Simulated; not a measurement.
The input:
Input:
```yaml
crystal:
  periodic: [false, false, false]
  atoms:
    - {symbol: B, position_ang: [-0.00000000, -0.00000000, -1.22002676]}
    - {symbol: Cl, position_ang: [0.00000000, 0.00000000, 0.35883140]}
basis:
  gaussian:
    orbitals: cc-pV_D+d_Z.json
hamiltonian:
  xc: r2scan
```
The basis file holds cc-pV(D+d)Z in the JSON format of the Basis Set Exchange.

Question: What does this run give for the total energy, number of basis functions?

Answer: 
```yaml
total_energy: -484.9247 Eh
number_of_basis_functions: 37
```
